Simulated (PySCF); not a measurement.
A series of related molecules.

All values: PBE0/pcSseg-1 (PySCF) at GFN2-xTB geometries, gas phase, one conformer each.

Problem. Rank by LUMO energy, highest first.
A. `C/C(=C/CC1CC1)C(Cl)Cl`
B. `NCC/C=C(/C)C(Cl)Cl`
C. `C/C(=C\CC(N)=O)C(Cl)Cl`
D. `C/C(=C\COC=O)C(Cl)Cl`

Solution. A (-0.50 eV), B (-0.62 eV), D (-0.83 eV), C (-0.99 eV).

Problem. Rank by dipole moment, highest first.
A. `[CH3:1]/[C:2](=[CH:3]/[CH2:4][F:5])[CH:6]([Cl:7])[Cl:8]` with C2–C3–C4–F5 0°, C1–C2–C6–Cl7 66°
B. `[CH3:1]/[C:2](=[CH:3]/[CH2:4][CH2:5][NH2:6])[CH:7]([Cl:8])[Cl:9]` with C2–C3–C4–C5 -88°, C3–C4–C5–N6 -178°, C4–C5–N6–H -60° and 60°, C1–C2–C7–Cl8 -60°
C. `[CH2:1]=[C:2]([CH3:3])[CH2:4]/[CH:5]=[C:6](\[CH3:7])[CH:8]([Cl:9])[Cl:10]` with C1–C2–C4–C5 -106°, C2–C4–C5–C6 -110°, C5–C6–C8–Cl9 -117°
D. `[CH3:1]/[C:2](=[CH:3]\[CH2:4][O:5][CH:6]=[O:7])[CH:8]([Cl:9])[Cl:10]` with C2–C3–C4–O5 -176°, C3–C4–O5–C6 -163°, C4–O5–C6–O7 0°, C1–C2–C8–Cl9 63°
E. `[CH3:1]/[C:2](=[CH:3]\[CH2:4][CH2:5][OH:6])[CH:7]([Cl:8])[Cl:9]` with C2–C3–C4–C5 -117°, C3–C4–C5–O6 -62°, C4–C5–O6–H -58°, C1–C2–C7–Cl8 -73°
F. `[CH2:1]=[CH:2][CH2:3]/[CH:4]=[C:5](\[CH3:6])[CH:7]([Cl:8])[Cl:9]` with C1–C2–C3–C4 -117°, C2–C3–C4–C5 -104°, C4–C5–C7–Cl8 -117°

Solution. A (3.61 D), E (3.32 D), B (2.71 D), F (2.46 D), C (2.27 D), D (1.33 D).

Problem. Rank by the lowest Hirshfeld charge on any atom, highest value first.
A. `C=CC/C=C(\C)C(Cl)Cl`
B. `C/C(=C\CC(N)=O)C(Cl)Cl`
C. `C/C(=C\CCO)C(Cl)Cl`
D. `C/C(=C/CCN)C(Cl)Cl`
E. `ClC(Cl)/C(=C/COC=O)C`
F. `C/C(=C/CC(=O)O)C(Cl)Cl`

Solution. A (-0.130 e), C (-0.225 e), D (-0.239 e), E (-0.253 e), F (-0.277 e), B (-0.301 e).

All values together:

```csv
SMILES,formula,μ (D),HOMO (eV),LUMO (eV),lowest IAO charge (e),highest IAO charge (e),lowest Hirshfeld charge (e),highest Hirshfeld charge (e)
C=CCC/C=C(/C)C(Cl)Cl,C8H12Cl2,2.46,-7.37,-0.61,-0.429 (C),+0.180 (H),-0.131 (C),+0.049 (H)
C/C(=C\CC(N)=O)C(Cl)Cl,C6H9Cl2NO,1.58,-7.28,-0.99,-0.507 (N),+0.448 (C),-0.301 (O),+0.177 (C)
C/C(=C/CF)C(Cl)Cl,C5H7Cl2F,3.61,-7.72,-0.64,-0.428 (C),+0.203 (H),-0.131 (C),+0.055 (H)
C/C(=C/CC1CC1)C(Cl)Cl,C8H12Cl2,2.61,-7.43,-0.50,-0.428 (C),+0.176 (H),-0.132 (C),+0.048 (H)
C=C(C)C/C=C(\C)C(Cl)Cl,C8H12Cl2,2.27,-7.39,-0.65,-0.434 (C),+0.182 (H),-0.130 (C),+0.052 (H)
C=CC/C=C(\C)C(Cl)Cl,C7H10Cl2,2.46,-7.47,-0.69,-0.435 (C),+0.182 (H),-0.130 (C),+0.052 (H)
C/C(=C/CCN)C(Cl)Cl,C6H11Cl2N,2.71,-6.82,-0.62,-0.568 (N),+0.240 (H),-0.239 (N),+0.109 (H)
C/C(=C\CCO)C(Cl)Cl,C6H10Cl2O,3.32,-7.30,-0.59,-0.545 (O),+0.345 (H),-0.225 (O),+0.165 (H)
C/C(=C/CC(=O)O)C(Cl)Cl,C6H8Cl2O2,1.29,-7.52,-0.86,-0.483 (O),+0.541 (C),-0.277 (O),+0.207 (C)
C/C(=C\COC=O)C(Cl)Cl,C6H8Cl2O2,1.33,-7.80,-0.83,-0.446 (O),+0.403 (C),-0.253 (O),+0.178 (C)
```

Conformers: `[CH2:1]=[CH:2][CH2:3][CH2:4]/[CH:5]=[C:6](/[CH3:7])[CH:8]([Cl:9])[Cl:10]` with C1–C2–C3–C4 -124°, C2–C3–C4–C5 -178°, C3–C4–C5–C6 -88°, C5–C6–C8–Cl9 111°; `[CH3:1]/[C:2](=[CH:3]\[CH2:4][C:5]([NH2:6])=[O:7])[CH:8]([Cl:9])[Cl:10]` with C2–C3–C4–C5 96°, C3–C4–C5–N6 -35°, C4–C5–N6–H 7° and 180°, C1–C2–C8–Cl9 -67°; `[CH3:1]/[C:2](=[CH:3]/[CH2:4][F:5])[CH:6]([Cl:7])[Cl:8]` with C2–C3–C4–F5 0°, C1–C2–C6–Cl7 66°; `[CH3:1]/[C:2](=[CH:3]/[CH2:4][CH:5]1[CH2:6][CH2:7]1)[CH:8]([Cl:9])[Cl:10]` with C2–C3–C4–C5 104°, C3–C4–C5–C6 -155°, C1–C2–C8–Cl9 64°; `[CH2:1]=[C:2]([CH3:3])[CH2:4]/[CH:5]=[C:6](\[CH3:7])[CH:8]([Cl:9])[Cl:10]` with C1–C2–C4–C5 -106°, C2–C4–C5–C6 -110°, C5–C6–C8–Cl9 -117°; `[CH2:1]=[CH:2][CH2:3]/[CH:4]=[C:5](\[CH3:6])[CH:7]([Cl:8])[Cl:9]` with C1–C2–C3–C4 -117°, C2–C3–C4–C5 -104°, C4–C5–C7–Cl8 -117°; `[CH3:1]/[C:2](=[CH:3]/[CH2:4][CH2:5][NH2:6])[CH:7]([Cl:8])[Cl:9]` with C2–C3–C4–C5 -88°, C3–C4–C5–N6 -178°, C4–C5–N6–H -60° and 60°, C1–C2–C7–Cl8 -60°; `[CH3:1]/[C:2](=[CH:3]\[CH2:4][CH2:5][OH:6])[CH:7]([Cl:8])[Cl:9]` with C2–C3–C4–C5 -117°, C3–C4–C5–O6 -62°, C4–C5–O6–H -58°, C1–C2–C7–Cl8 -73°; `[CH3:1]/[C:2](=[CH:3]/[CH2:4][C:5](=[O:6])[OH:7])[CH:8]([Cl:9])[Cl:10]` with C2–C3–C4–C5 -98°, C3–C4–C5–O6 -17°, C4–C5–O7–H 180°, C1–C2–C8–Cl9 -123°; `[CH3:1]/[C:2](=[CH:3]\[CH2:4][O:5][CH:6]=[O:7])[CH:8]([Cl:9])[Cl:10]` with C2–C3–C4–O5 -176°, C3–C4–O5–C6 -163°, C4–O5–C6–O7 0°, C1–C2–C8–Cl9 63°.

Timing: 10 timed runs behind this (PBE0/pcSseg-1 NMR shielding; inputs of 15 to 22 atoms) took 45 s to 2 min of wall time each (median 71 s), on one thread of Intel Xeon or Intel Xeon at 2.5 GHz. The hosts were shared with other jobs, which can slow a run.
